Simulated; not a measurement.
Results of a calculation; reference values are marked as such.
Q: Fm IV, 97 electrons, occupied as [Rn] 5f11. Level of theory: scalar-relativistic Kohn-Sham, r2SCAN, spin-unpolarised, spherical densities, finite nucleus; meta-GGA in the generalised Kohn-Sham scheme; Fermi nuclear charge, rms radius 5.89 fm (estimated from 0.836 A^(1/3) + 0.57 fm) (a radial shooting solver on a logarithmic mesh with Libxc functionals). Some entries of the table are withheld. Estimate them.

| orbital | occ. | eigenvalue (eV) | <r^2> (bohr^2) |
|---|---|---|---|
| 1s | 2 | (1) | 0.0002050 |
| 2s | 2 | -27647.04 | 0.003025 |
| 2p | 6 | -22226.45 | 0.002845 |
| 3s | 2 | -7200.640 | 0.01941 |
| 3p | 6 | -5720.087 | 0.02160 |
| 3d | 10 | -4594.199 | 0.01816 |
| 4s | 2 | (2) | 0.08797 |
| 4p | 6 | -1467.961 | 0.1051 |
| 4d | 10 | -1036.743 | 0.1138 |
| 4f | 14 | -601.3506 | (3) |
| 5s | 2 | -472.2587 | 0.3612 |
| 5p | 6 | -318.1921 | 0.4651 |
| 5d | 10 | (4) | 0.6258 |
| 6s | 2 | -90.5874 | 1.727 |
| 6p | 6 | -53.8816 | 2.675 |
| 5f | 11 | (5) | 1.351 |

A: 
(1) 1s eigenvalue (eV): -142741.8
(2) 4s eigenvalue (eV): -1951.152
(3) 4f <r^2> (bohr^2): 0.1078
(4) 5d eigenvalue (eV): -170.1097
(5) 5f eigenvalue (eV): -34.8543

Cost: the calculation behind this needed 0.18 s on one thread (processor not recorded).
